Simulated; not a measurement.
## Molecular dynamics of CH$_{2}$STe

Input:

```yaml
crystal:
  periodic: [false, false, false]
  atoms:
    - { symbol: C, position_ang: [-0.275534, 0.239631, -0.157792] }
    - { symbol: S, position_ang: [-0.357546, -1.150631, 0.949651] }
    - { symbol: Te, position_ang: [1.787377, -0.37834, 0.094639] }
    - { symbol: H, position_ang: [-0.495496, 1.209159, 0.271452] }
    - { symbol: H, position_ang: [-0.658801, 0.080171, -1.157939] }
magnetization:
  spin_polarized: true
basis:
  gaussian: { orbitals: def2-SVP }
hamiltonian:
  xc: hf
md:
  timestep: 0.5
  n_steps: 100
  ensemble: nvt_nose_hoover
  temperature: 3000.0
  initial_velocities: maxwell_boltzmann
  seed: 867994
  nose_hoover: { tau: 3.0, chain_length: 1 }
```

Launched with:

```bash
$ dft run input.yaml --threads 1 --pin off --max-ram 2048MiB --backend cpu --events-out ev --progress --plain --runs-dir out
```

It starts from a relaxed structure.

Output, in part (one step line in 4, the closing report, with atoms numbered from 0):

```
md step     0: t =     0.00 fs  T =  3000.0 K  F+E_penalty+E_count = -19139.56320698 eV  E_kin = 1.163340 eV  conserved = -19138.39986699 eV  (102 SCF iters)
md step     4: t =     2.00 fs  T =  1945.1 K  F+E_penalty+E_count = -19139.11538916 eV  E_kin = 0.754272 eV  conserved = -19138.39210655 eV  (64 SCF iters)
md step     8: t =     4.00 fs  T =  1729.3 K  F+E_penalty+E_count = -19138.82663811 eV  E_kin = 0.670600 eV  conserved = -19138.39336288 eV  (59 SCF iters)
md step    12: t =     6.00 fs  T =  2542.4 K  F+E_penalty+E_count = -19138.59305609 eV  E_kin = 0.985900 eV  conserved = -19138.39372936 eV  (59 SCF iters)
md step    16: t =     8.00 fs  T =  2669.4 K  F+E_penalty+E_count = -19137.76279106 eV  E_kin = 1.035147 eV  conserved = -19138.37442645 eV  (81 SCF iters)
md step    20: t =    10.00 fs  T =  7139.9 K  F+E_penalty+E_count = -19138.23283022 eV  E_kin = 2.768713 eV  conserved = -19138.39733515 eV  (84 SCF iters)
md step    24: t =    12.00 fs  T =  3395.6 K  F+E_penalty+E_count = -19136.95607365 eV  E_kin = 1.316763 eV  conserved = -19138.36992344 eV  (88 SCF iters)
md step    28: t =    14.00 fs  T =  2252.0 K  F+E_penalty+E_count = -19136.89706349 eV  E_kin = 0.873285 eV  conserved = -19138.37719330 eV  (48 SCF iters)
md step    32: t =    16.00 fs  T =  3668.4 K  F+E_penalty+E_count = -19137.69911870 eV  E_kin = 1.422537 eV  conserved = -19138.37913692 eV  (50 SCF iters)
md step    36: t =    18.00 fs  T =  3921.5 K  F+E_penalty+E_count = -19138.44074793 eV  E_kin = 1.520682 eV  conserved = -19138.38420230 eV  (75 SCF iters)
md step    40: t =    20.00 fs  T =  3488.3 K  F+E_penalty+E_count = -19139.20229384 eV  E_kin = 1.352710 eV  conserved = -19138.39220572 eV  (76 SCF iters)
md step    44: t =    22.00 fs  T =  1638.9 K  F+E_penalty+E_count = -19139.25819182 eV  E_kin = 0.635542 eV  conserved = -19138.39058053 eV  (73 SCF iters)
md step    48: t =    24.00 fs  T =   840.3 K  F+E_penalty+E_count = -19139.12363889 eV  E_kin = 0.325836 eV  conserved = -19138.39076600 eV  (73 SCF iters)
md step    52: t =    26.00 fs  T =  1131.8 K  F+E_penalty+E_count = -19139.14678066 eV  E_kin = 0.438889 eV  conserved = -19138.39195713 eV  (74 SCF iters)
md step    56: t =    28.00 fs  T =  1282.6 K  F+E_penalty+E_count = -19138.80354675 eV  E_kin = 0.497382 eV  conserved = -19138.38708858 eV  (74 SCF iters)
md step    60: t =    30.00 fs  T =  3874.6 K  F+E_penalty+E_count = -19138.85419354 eV  E_kin = 1.502500 eV  conserved = -19138.38967611 eV  (74 SCF iters)
md step    64: t =    32.00 fs  T =  7981.6 K  F+E_penalty+E_count = -19138.18740335 eV  E_kin = 3.095103 eV  conserved = -19138.36640951 eV  (79 SCF iters)
md step    68: t =    34.00 fs  T =  3305.0 K  F+E_penalty+E_count = -19136.92053813 eV  E_kin = 1.281594 eV  conserved = -19138.36689020 eV  (85 SCF iters)
md step    72: t =    36.00 fs  T =  1735.2 K  F+E_penalty+E_count = -19136.72661558 eV  E_kin = 0.672890 eV  conserved = -19138.36407972 eV  (60 SCF iters)
md step    76: t =    38.00 fs  T =  3479.6 K  F+E_penalty+E_count = -19137.62813124 eV  E_kin = 1.349329 eV  conserved = -19138.38144049 eV  (60 SCF iters)
md step    80: t =    40.00 fs  T =  2575.7 K  F+E_penalty+E_count = -19137.54836201 eV  E_kin = 0.998786 eV  conserved = -19138.36478555 eV  (90 SCF iters)
md step    84: t =    42.00 fs  T =  4103.8 K  F+E_penalty+E_count = -19138.50872476 eV  E_kin = 1.591375 eV  conserved = -19138.38400634 eV  (86 SCF iters)
md step    88: t =    44.00 fs  T =  2275.7 K  F+E_penalty+E_count = -19138.38933481 eV  E_kin = 0.882473 eV  conserved = -19138.38032080 eV  (88 SCF iters)
md step    92: t =    46.00 fs  T =  1451.6 K  F+E_penalty+E_count = -19138.25687434 eV  E_kin = 0.562913 eV  conserved = -19138.37688155 eV  (75 SCF iters)
md step    96: t =    48.00 fs  T =  3231.7 K  F+E_penalty+E_count = -19138.85245599 eV  E_kin = 1.253175 eV  conserved = -19138.38453073 eV  (82 SCF iters)
md step   100: t =    50.00 fs  T =  3531.4 K  F+E_penalty+E_count = -19138.84518527 eV  E_kin = 1.369423 eV  conserved = -19138.37745351 eV  (412 SCF iters)
Total energy: -19138.84518527 eV, -703.3395877834 hartree
Atom 0 at    -0.278449     0.150822    -0.080320 Å, force     1.689750    -1.463874     6.194359 eV/Å
Atom 1 at    -0.750931    -1.257310     1.078393 Å, force     0.354770     1.081983    -1.296911 eV/Å
Atom 2 at     1.887147    -0.341817     0.053792 Å, force    -0.761822     0.509838     0.147874 eV/Å
Atom 3 at    -0.705006     1.050445     0.277352 Å, force     0.434661     1.240483     0.876005 eV/Å
Atom 4 at    -0.532331     0.066741    -1.010982 Å, force    -1.717360    -1.368429    -5.921327 eV/Å
Dipole moment:    -0.019578     0.265020    -0.228444 e Å
```

All steps were run. The conserved energy wandered by up to 7.3 meV per atom (net 4.5 meV per atom), which is poor conservation. A run of 0.05 ps of so small a system gives no equilibrium averages.

The same pairs are bonded in the first frame and the last. Pairs count as bonded within 1.25 times the sum of covalent radii (0.12 Å more for H–H).

Last frame:

```xyz
5
Properties=species:S:1:pos:R:3
C -0.278 0.151 -0.080
S -0.751 -1.257 1.078
Te 1.887 -0.342 0.054
H -0.705 1.050 0.277
H -0.532 0.067 -1.011
```

Run time: 3.6 min on 1 thread of Arm Neoverse V1, with other jobs on the host, peak memory 0.19 GiB.
